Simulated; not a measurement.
Values are calculated unless marked as measured or tabulated.
Lr, 103 electrons, occupied as [Rn] 5f14 7s2 6d1 (not the ground configuration).

Code: a radial shooting solver on a logarithmic mesh with Libxc functionals. Model: Dirac Kohn-Sham, HCTH/407, spin-unpolarised, spherical densities, point nucleus; open shells fill j = l - 1/2 first.

Energy parts (eV):
total: -1028681.07
kinetic: 1367692.08
electron-nucleus: -2756783.13
Hartree: 377112.93
exchange-correlation: -16702.96

Orbitals (lengths in bohr, moments of r in powers of bohr; <r^-3> diverges for s and p1/2; r(max) is where P^2 peaks; r(90%) holds 90 % of the orbital's charge):
orbital  occ.  eigenvalue (eV)    r(max)  <r^-3>  r(90%)
1s1/2       2        -153809.8  0.006454       -  0.0214
2s1/2       2        -30063.40   0.04033       -  0.0750
2p1/2       2        -29070.87   0.02769       -  0.0643
2p3/2       4        -22226.64   0.03820   53700  0.0801
3s1/2       2        -7852.425    0.1149       -   0.183
3p1/2       2        -7405.905    0.1056       -   0.175
3p3/2       4        -5781.681    0.1261   14020   0.204
3d3/2       4        -5117.064   0.09601    2527   0.181
3d5/2       6        -4813.069    0.1013    1803   0.189
4s1/2       2        -2127.075    0.2545       -   0.380
4p1/2       2        -1920.349    0.2496       -   0.380
4p3/2       4        -1472.919    0.2882    3940   0.435
4d3/2       4        -1158.086    0.2744   683.3   0.435
4d5/2       6        -1080.238    0.2848   472.1   0.450
4f5/2       6        -664.7514    0.2360   124.4   0.439
4f7/2       8        -642.7096    0.2405   114.4   0.447
5s1/2       2        -497.9313    0.5142       -   0.753
5p1/2       2        -411.3795    0.5236       -   0.780
5p3/2       4        -292.2328    0.5994    1040   0.898
5d3/2       4        -168.4922    0.6300   156.5   0.994
5d5/2       6        -151.0775    0.6532   105.7    1.04
5f5/2       6         -13.4807    0.7535   15.99    1.54
5f7/2       8         -10.7921    0.7699   14.17    1.60
6s1/2       2         -70.8283     1.070       -    1.67
6p1/2       2         -44.5254     1.154       -    1.88
6p3/2       4         -25.9336     1.378   146.9    2.32
6d3/2       1          -1.6409     1.992   6.266    5.44
6d5/2       0          -1.0347     2.208   3.219    6.61
7s1/2       2          -5.0640     2.913       -    5.28
7p1/2       0          -1.7917     3.875       -    7.78
7p3/2       0          -1.0905     5.509   5.314    9.24

The highest occupied level is 6d3/2 at -1.641 eV. The configuration is held as typed, so some empty levels lie below it. Summed over all electrons, <r^2> = 88.62 bohr^2, which gives a Langevin (diamagnetic) susceptibility term of -70.2 x 10^-6 cm^3/mol.

Run time: the run behind this took 0.32 s (wall time) on one thread of Intel Xeon Platinum 8488C. The host was shared, so the time is rough.
